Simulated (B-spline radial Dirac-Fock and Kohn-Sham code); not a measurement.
## Magnetic form factor of the 3d shell of Ra⁶³⁺

System: radium as Ra⁶³⁺, 1s2 2s2 2p6 3s2 3p6 3d7.

Input of the calculation (task.json; shells as n, l, electrons):

```json
{"items": [{
  "Z": 88,
  "q": 63,
  "cfg": [[1, 0, 2], [2, 0, 2], [2, 1, 6], [3, 0, 2], [3, 1, 6], [3, 2, 7]],
  "A": 226,
  "rrms": 5.7211,
  "do": ["scatter"],
  "s": [0.0, 0.05, 0.1, 0.15, 0.2, 0.25, 0.3, 0.35, 0.4, 0.45, 0.5, 0.6, 0.7, 0.8, 0.9, 1.0, 1.1, 1.2, 1.4, 1.6, 1.8, 2.0, 2.5, 3.0, 3.5, 4.0, 5.0, 6.0],
  "pz": [0, 0.1, 0.2, 0.3, 0.4, 0.5, 0.6, 0.8, 1.0, 1.2, 1.4, 1.6, 1.8, 2.0, 2.5, 3.0, 4.0, 5.0, 7.0, 10.0, 15.0, 20.0, 30.0, 40.0, 60.0, 100.0],
  "hv_scatter": [1000, 5000, 17479.3, 30000, 50000, 100000, 200000, 1000000]
}]}
```

Command: `python xray_run.py task.json out`

Level of theory: relativistic Hartree-Fock (Dirac-Fock) wave functions, averaged over the configuration; a radial atomic solver. ⟨j_K⟩ is the integral of the 3d radial density with the spherical Bessel function j_K(4πsr), s = sin θ/λ.

| s (Å⁻¹) | ⟨j0⟩ | ⟨j2⟩ | ⟨j4⟩ |
| --- | --- | --- | --- |
| 0 | 1.0000 | 0.0000 | 0.0000 |
| 0.05 | 0.9996 | 0.0002 | 0.0000 |
| 0.1 | 0.9984 | 0.0007 | 0.0000 |
| 0.15 | 0.9963 | 0.0015 | 0.0000 |
| 0.2 | 0.9935 | 0.0026 | 0.0000 |
| 0.25 | 0.9898 | 0.0041 | 0.0000 |
| 0.3 | 0.9853 | 0.0058 | 0.0000 |
| 0.35 | 0.9801 | 0.0079 | 0.0000 |
| 0.4 | 0.9741 | 0.0103 | 0.0000 |
| 0.45 | 0.9673 | 0.0130 | 0.0001 |
| 0.5 | 0.9598 | 0.0159 | 0.0001 |
| 0.6 | 0.9426 | 0.0227 | 0.0002 |
| 0.7 | 0.9227 | 0.0304 | 0.0004 |
| 0.8 | 0.9003 | 0.0390 | 0.0007 |
| 0.9 | 0.8755 | 0.0484 | 0.0010 |
| 1 | 0.8486 | 0.0584 | 0.0015 |
| 1.1 | 0.8199 | 0.0690 | 0.0022 |
| 1.2 | 0.7895 | 0.0800 | 0.0030 |
| 1.4 | 0.7249 | 0.1025 | 0.0053 |
| 1.6 | 0.6568 | 0.1251 | 0.0085 |

Radial moments of the shell: ⟨r²⟩ = 0.02228, ⟨r⁴⟩ = 0.0008349, ⟨r⁶⟩ = 4.730e-05 in powers of bohr.
